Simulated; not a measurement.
Here is a job for the program.
Input:
```yaml
crystal:
  periodic: [false, false, false]
  atoms:
    - {symbol: F, position_ang: [0.01888970, 1.09187156, -0.24723650]}
    - {symbol: O, position_ang: [-0.02243225, -0.00276003, 0.56897714]}
    - {symbol: F, position_ang: [0.00105008, -1.08941820, -0.25852096]}
basis:
  gaussian:
    orbitals: 6-31G*
hamiltonian:
  xc: {name: wB97X-V}
```

Question: What is the computed number of basis functions (WB97X-V/6-31G* in the program)?

Answer: 45

Question: What is the computed total energy (WB97X-V/6-31G*)?

Answer: -274.555464 Ha
